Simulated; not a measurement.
Reactions of CH6FGeIn (`[CH3][In]([F])[GeH3]`).

Calculated with an electronic-structure code (gas phase, PBE0-D4/def2-TZVP geometries, no zero-point term in ΔE). CCSD(T)/CBS is the MP2 limit (def2-TZVPP, def2-QZVPP) plus CCSD(T) − MP2 in def2-TZVPP, frozen cores. This one scheme is used for every species. Double bonds are as drawn, so ΔE can hold a change between cis and trans. DFT in def2-TZVPP. def2 core potentials past Kr. For Br, Ge, In, Se, Sn, Te outer-core shells are correlated without core-valence functions, which leaves a few kJ/mol of doubt a bond. Scalar relativity is left out up to krypton. One conformer a species, not always the lowest.

| reaction | PBE-D4 (kcal/mol) |
| --- | --- |
| `[CH3][In]([F])[GeH3]` + `NBS` → `[CH3][In]([NH2])[GeH3]` + `FBS` | 13.6 |
| `[CH3][In]([F])[GeH3]` + `C[SeH]` → `C[Se]C` + `[F][InH][GeH3]` | 6.9 |
| `[CH3][In]([F])[GeH3]` + `[NH2][SnH2][F]` → `[F][InH][GeH3]` + `C[NH][SnH2][F]` | 17.4 |
| `[CH3][In]([F])[GeH3]` + `C/C(Cl)=C/F` → `[CH3][In]([F])[Cl]` + `C/[C]([GeH3])=C\F` | -23.1 |
| `[CH3][In]([F])[GeH3]` + `OC(O)[SiH3]` → `[CH3][In]([OH])[F]` + `O[CH]([SiH3])[GeH3]` | 2.1 |
| `[CH3][In]([F])[GeH3]` + `F/C=C/Br` → `[GeH3]/[CH]=C\Br` + `[CH3][In]([F])[F]` | -15.8 |
| `[CH3][In]([F])[GeH3]` + `ClC[SiH2][TeH]` → `[CH3][In]([F])[TeH]` + `ClC[SiH2][GeH3]` | -5.5 |
| `[CH3][In]([F])[GeH3]` + HCl → `[F][In]([Cl])[GeH3]` + CH₄ | -33.0 |
| `[CH3][In]([F])[GeH3]` + H₂Te → `[CH3][In]([F])[TeH]` + GeH₄ | -16.0 |
| `[CH3][In]([F])[GeH3]` + `[OH][Sn][Cl]` → `C[O][Sn][Cl]` + `[F][InH][GeH3]` | 17.0 |

(1) Give the CCSD(T)/CBS values in the same order. (Estimate.)

Largest T1 diagnostic: 0.017, for `C[O][Sn][Cl]`.

Answers

(1) Computed: 11.2, 8.0, 18.7, -28.2, -2.5, -21.3, -6.3, -33.5, -18.3, 19.3 kcal/mol.

Wall-clock times of runs on species here (2 to 12 atoms): PBE-D4/def2-TZVPP single point (28 runs), 0.25 to 4.7 s each on 2 to 4 threads, plus one NVIDIA H100 GPU for one of the runs; PBE0-D4/def2-TZVP vibrational analysis (21 runs), 1.5 s to 3.1 min each on 2 to 4 threads, plus one NVIDIA H100 GPU for one of the runs. They ran on various AMD EPYC, Arm Neoverse and Intel Xeon processors (where recorded). Some hosts and some GPUs were shared, and the program was a development build.
